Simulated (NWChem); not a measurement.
```json
[
 {"": "A", "SMILES": "C=C(Cl)I", "formula": "C2H2ClI", "geometry optimised at": "PBE0/def2-SVP"},
 {"": "B", "SMILES": "[F][SnH]", "formula": "SnHF, singlet", "geometry optimised at": "PBE0/def2-SVP"},
 {"": "C", "SMILES": "[SnH2]", "formula": "SnH2, singlet", "geometry optimised at": "PBE0/def2-SVP"},
 {"": "D", "SMILES": "[Cl][GeH]1[O]C[O]1", "formula": "CH3ClGeO2", "geometry optimised at": "PBE-D3(BJ)/def2-SVP"}
]
```

Rank by dipole moment, lowest first, as NWChem gives it at PBE/def2-SVP; def2 core potentials past Kr. Flexible species stand in one conformer each, which need not be the lowest.

C (0.59 D), A (0.96 D), D (1.30 D), B (2.38 D)
